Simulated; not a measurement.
Species: AlHIF, charge 0, singlet. AlHIF (SMILES [F][AlH][I]).
B3LYP-D3(BJ)/def2-TZVP minimum from the program:
```xyz
4

Al    -0.1544    -0.9508    -1.3075
F     -1.7293    -1.3170    -1.6257
H      0.9605    -1.5197    -2.2374
I      0.3134     0.4855     0.6390
```
Charge 0, spin multiplicity 1.

Total energies in def2-TZVPP, 18 correlated electrons, 15 frozen orbitals. Radicals and triplets start from unrestricted determinants; spin-orbit coupling is neglected. Correlated methods leave the cores frozen (noble-gas shells, and filled d and f shells in the p block). Past Kr the def2 sets carry scalar-relativistic core potentials. Spin-orbit terms, left out, reach several kcal/mol for Br and I, and more for heavier atoms.

| method | program | energy (Eh) | minus CCSDT(Q) (mEh) |
|---|---|---|---|
| HF | unnamed code | -638.79351 | 500.35 |
| MP2 | unnamed code | -639.25515 | 38.71 |
| CCSD | unnamed code | -639.27673 | 17.13 |
| CCSD(T) | unnamed code | -639.29244 | 1.42 |
| CCSDT(Q) | unnamed code | -639.29386 | 0.00 |

Rough core times of the program's runs on a shared machine: CCSD(T) 20 s, CCSDT(Q) 80 min.
